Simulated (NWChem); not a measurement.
|  | SMILES | formula | geometry optimised at |
|---|---|---|---|
| A | CCB(O)O | C2H7BO2 | B3LYP/6-31G* (spherical d) |
| B | [SiH3]CC=O | C2H6OSi | PBE0/def2-SVP |
| C | OB(C)CO | C2H7BO2 | B3LYP/6-31G* (spherical d) |
| D | C=C=COC | C4H6O | B3LYP/6-31G* (spherical d) |

Task: Rank by dipole moment, lowest first, as NWChem gives it at PBE/def2-SVP. Flexible species stand in one conformer each, which need not be the lowest.

Result: D (1.04 D), A (1.48 D), B (2.39 D), C (3.43 D)
